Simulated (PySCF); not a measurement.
Spectrum to structure. Level of theory: TDDFT wB97X-D/def2-SVPD, vertical, gas phase, core orbitals frozen in the response (PySCF). Geometries: GFN2-xTB, one conformer each.

```csv
state,E (eV),f,"main configurations (H = HOMO, L = LUMO)"
S1,4.41,0.0006,"H→L (80%), H-1→L (10%)"
S2,6.06,0.0053,"H-1→L (60%), H→L (12%), H-3→L (12%)"
S3,6.32,0.046,"H→L+2 (36%), H→L+1 (20%), H→L+3 (10%)"
S4,6.63,0.0096,"H-1→L+1 (48%), H→L+2 (16%), H→L+3 (10%)"
S5,6.70,0.0005,"H-1→L+2 (55%), H→L+1 (15%)"
S6,7.04,0.046,H→L+4 (73%)
S7,7.12,0.0063,"H→L+3 (31%), H-1→L+3 (14%)"
S8,7.29,0.020,"H-3→L (50%), H-1→L (14%), H→L+3 (11%)"
```

Question: Which candidate is it? All have the formula C5H10N2Si.
A. `C=CCN[Si@@H]1CC=N1`
B. `NCC1=CN([SiH3])C=C1`
C. `C=CC1=NN([SiH3])CC1`

Answer: A. Its S1, at 4.41 eV, is the lowest among the candidates; the nearest of the others has S1 at 4.72 eV. S1 is HOMO→LUMO (80%), HOMO-1→LUMO (10%). Löwdin shares by element: HOMO nitrogen 59%, carbon 13% or more, silicon 10% (atoms not listed hold the other 18%); LUMO carbon 42% or more, nitrogen 28% or more, silicon 9% (atoms not listed hold the other 21%). At the same level the other candidates give, for their lowest levels:
- `C=CC1=NN([SiH3])CC1`: 4.72 eV (f 0.610); 5.46 eV (f 0.001); 5.84 eV (f 0.001); 5.96 eV (f 0.000); 6.51 eV (f 0.001); T1 2.78 eV; HOMO -7.41, LUMO 0.94 eV
- `NCc1ccn([SiH3])c1`: 5.96 eV (f 0.002); 6.13 eV (f 0.054); 6.40 eV (f 0.014); 6.48 eV (f 0.127); 6.67 eV (f 0.002); T1 4.32 eV; HOMO -7.98, LUMO 1.82 eV

The values belong to the conformer `[CH2:1]=[CH:2][CH2:3][NH:4][Si@@H:5]1[CH2:6][CH:7]=[N:8]1`: C1–C2–C3–N4 4°, C2–C3–N4–Si5 -81°, C3–N4–Si5–C6 -123°.
Triplets come from the Tamm–Dancoff approximation.

Run times: 3 timed runs behind this (TDDFT wB97X-D/def2-SVPD; inputs of 18 atoms) needed 67 s to 2.1 min of wall time each, on one thread of Arm Neoverse N1 or Arm Neoverse V1. The hosts were shared with other jobs.
